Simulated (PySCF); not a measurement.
## Spinor energies of Cf(67+) (californium, charge +67)

Start: [Ar] 3d10 4s2 4p1; 4p1/2 filled at m_j = +1/2. Calculated with PySCF 2.14 in an uncontracted even-tempered set (15 s from 13 bohr⁻², ratio 2.8; 14 p from 17 bohr⁻², ratio 2.8; 8 d from 30 bohr⁻², ratio 2.8; 4 f from 68 bohr⁻², ratio 3): generalised Hartree-Fock with the X2C-1e Hamiltonian and a Gaussian nucleus; one run each with spin-orbit coupling (SO) switched off, then screened by Boettger's factors.

| spinor shell | electrons | ε, spin-free (eV) | ε, screened SO (eV) | weight of nominal j (screened SO) | rms radius, screened SO (bohr) |
| --- | --- | --- | --- | --- | --- |
| 1s1/2 | 2 | -140270.0 | -140147.5 | 1.000 | 0.0138 |
| 2s1/2 | 2 | -30560.6 | -30520.0 | 1.000 | 0.0560 |
| 2p1/2 | 2 | -25689.2 | -29640.5 | 1.000 | 0.0466 |
| 2p3/2 | 4 | -25689.2 | -24352.2 | 1.000 | 0.0569 |
| 3s1/2 | 2 | -10939.7 | -10925.1 | 1.000 | 0.142 |
| 3p1/2 | 2 | -9573.1 | -10541.1 | 1.000 | 0.134 |
| 3p3/2 | 4 | -9573.1 | -9231.2 | 1.000 | 0.152 |
| 3d3/2 | 4 | -8516.1 | -8665.9 | 1.000 | 0.131 |
| 3d5/2 | 6 | -8516.1 | -8406.2 | 1.000 | 0.136 |
| 4s1/2 | 2 | -5317.9 | -5313.6 | 1.000 | 0.293 |
| 4p1/2 | 1 | -4852.5 | -5179.1 | 1.000 | 0.281 |

```tsv
quantity	spin-free	screened SO
E (hartree)	-28842.79758	-28981.09209
M_J	1/2	1/2
⟨J²⟩	1.143	0.750
⟨L²⟩	2.001	2.189
⟨S²⟩	0.750	0.938
```

Each row is a mean over spinors that exchange with the open shell spreads, by up to 11.409 eV (3p1/2).

Breit and QED terms are absent; they matter most for the inner s and p1/2 levels.

Densities and radii are taken from the X2C orbitals without a picture-change correction, which distorts them close to the nucleus.

Without spin-orbit coupling the j labels of p, d and f shells carry no meaning; the spin-free column gives the mean over the occupied spinors of each nl shell, and its ⟨J²⟩ belongs to a mixture of degenerate components.
